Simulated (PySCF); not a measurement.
Two species compared at the same levels of theory.

First species: C6H14OSi2.
SMILES with atom numbers: `[SiH3:1][CH2:2][CH2:3][SiH2:4][O:5][C@:6]12[CH2:7][C@H:8]1[CH2:9]2` (hydrogens: H10, H11, H12 on Si1; H13, H14 on C2; H15, H16 on C3; H17, H18 on Si4; H19, H20 on C7; H21 on C8; H22, H23 on C9)

Second species: C3H12N2S2Si2.
Numbering: `[CH3:1][NH:2][Si@@H:3]1[NH:4][Si@@H:5]([SH:6])[CH2:7][CH2:8][S:9]1` (hydrogens: H10, H11, H12 on C1; H13 on N2; H14 on Si3; H15 on N4; H16 on Si5; H17 on S6; H18, H19 on C7; H20, H21 on C8)

Cartesian coordinates in Å at the GFN2-xTB level; atoms count from 1:
```xyz
21
C3H12N2S2Si2 angstrom
C      3.4018   -0.0697    0.3602
N      2.1750   -0.7743    0.6432
Si     0.8500   -0.8139   -0.4327
N      0.0614    0.7294   -0.5558
Si    -1.2657    1.2011    0.4396
S     -2.1450    2.9674   -0.4302
C     -2.5706   -0.1785    0.4207
C     -2.0766   -1.4439   -0.2571
S     -0.5574   -2.1040    0.5091
H      4.1001   -0.6694   -0.2322
H      3.8927    0.2154    1.2913
H      3.1657    0.8311   -0.2006
H      2.3224   -1.5776    1.2354
H      1.0954   -1.2348   -1.8153
H      0.4994    1.4249   -1.1364
H     -0.8452    1.5497    1.7985
H     -1.1073    3.7550   -0.2062
H     -3.4804    0.1482   -0.0876
H     -2.8494   -0.4201    1.4467
H     -2.8111   -2.2452   -0.1704
H     -1.8640   -1.2739   -1.3110
```

Levels: PBE0/pcSseg-1 for HOMO energy, LUMO energy and HOMO–LUMO gap. Geometries: GFN2-xTB. Each structure is a single optimised conformer of the isolated species, non-relativistic unless stated. Electronic properties by PySCF.

Dipoles, sizes and rotational constants follow the conformer. The torsions of the flexible species, by atom-mapped SMILES:
- `[SiH3:1][CH2:2][CH2:3][SiH2:4][O:5][C@:6]12[CH2:7][C@H:8]1[CH2:9]2`: Si1–C2–C3–Si4 180°, C2–C3–Si4–O5 179°, C3–Si4–O5–C6 176°, Si4–O5–C6–C7 36°

The conformers of `CN[Si@@H]1N[Si@@H](S)CCS1` aren't listed.

Values for the first species:

```
HOMO energy   : -6.50 eV
LUMO energy   : 0.35 eV
HOMO–LUMO gap : 6.85 eV
```

Problem. Estimate the same properties for the second species, and the change in each.

Solution. 
```json
{"property": "HOMO energy", "first": "-6.50 eV", "second": "-6.83 eV", "second less first": "-0.33 eV"}
{"property": "LUMO energy", "first": "0.35 eV", "second": "0.40 eV", "second less first": "+0.05 eV"}
{"property": "HOMO–LUMO gap", "first": "6.85 eV", "second": "7.23 eV", "second less first": "+0.38 eV"}
```

Run times: of two timed runs behind this (PBE0/pcSseg-1 NMR shielding; inputs of 21 to 23 atoms), the shorter took 55 s of wall time and the longer 1.9 min, on one thread of Arm Neoverse N1 or Arm Neoverse V2. The hosts were shared with other jobs.
